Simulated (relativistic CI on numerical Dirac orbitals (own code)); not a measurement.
**One change at a time: Ra²⁶⁺**

Base calculation: Dirac-Coulomb-Breit CI, orbitals from a KLI potential per configuration, QED by a radiative potential, unscaled Slater integrals.

Configurations in the expansion (outside the closed core [Kr] 4d10): 4f14 5s2, 4f14 5s 5p, 4f14 5s 5d, 4f13 5s2 5p, 4f14 5s 5f, 4f14 5p 5d, 4f14 5s 5g, 4f13 5s2 5d, 4f14 5s 6s, 4f14 5s 6p, 4f14 5p 5g, 4f14 5d 5f, 4f13 5s2 5f, 4f13 5s2 6s, 4f14 5s 6d, 4f13 5s2 6p, 4f14 5p2, 4f13 5p3, 4f13 5p2 5d, 4f14 5d2, 4f13 5p 5d2, 4f13 5d3, 4f14 5f2, 4f13 5p 5f2, 4f13 5d 5f2, 4f14 5p 5f, 4f13 5p2 5f, 4f13 5p 5d 5f, 4f14 5g2, 4f13 5p 5g2, 4f13 5d 5g2, 4f14 5d 5g, 4f13 5p 5d 5g, 4f13 5d2 5g. Double excitations out of closed p, d and f shells are left out; levels of such configurations are missing from the list, as are those of other unlisted configurations, and high levels can miss mixing partners. These lack a partner that the ground configuration has and come out too high: 4f13 5s2 6s, 4f13 5s2 6p, 4f13 5s2 5f.

The lowest level and the first level of each name with at least 55 % of one term (blank where a level has no safe partner in the second run):

```tsv
Level	Base (cm⁻¹)	Shift (cm⁻¹)
4f14 5s2 1S_0	0	0
4f14 5s 5p 3P°_0	421993	+1746
4f14 5s 5p 3P°_1	456740	+1750
4f14 5s 5p 3P°_2	848427	+1748
4f14 5s 5p 1P°_1	929852	+1762
4f14 5p2 3P_0	964704	+3320
4f13 5s2 5p 3D_3	1209410	+8395
4f13 5s2 5p 3G_3	1276746	+8395
4f14 5p2 3P_1	1356667	+3333
4f14 5p2 1D_2	1364099	+3354
4f14 5s 5d 3D_1	1629398	+3913
4f13 5s2 5p 3G_5	1633378	+8403
4f14 5s 5d 3D_2	1642966	+4495
4f13 5s2 5p 3F_4	1656411	+8403
```

At this charge energies of transitions that change n are usually good to better than 1 %, and those within a shell (Δn = 0) to a few per cent.

Task: One thing was changed in a second run, which moved the levels as shown. Which?
A. configuration mixing switched off
B. one mean potential for all configurations
C. Breit term removed
D. QED terms removed
E. P86 correlation estimate

Result: E. P86 correlation estimate. A correlation estimate moves all levels of a configuration together before mixing; mixed levels move by a weighted share.

LS names give the leading component of a level, which can be under half, so a name can repeat, a term be missing and a line seem to break the LS rules.

Cost: two timed runs behind this took 18 s of wall time each, on one thread of Arm Neoverse V2. The hosts were shared with other jobs.
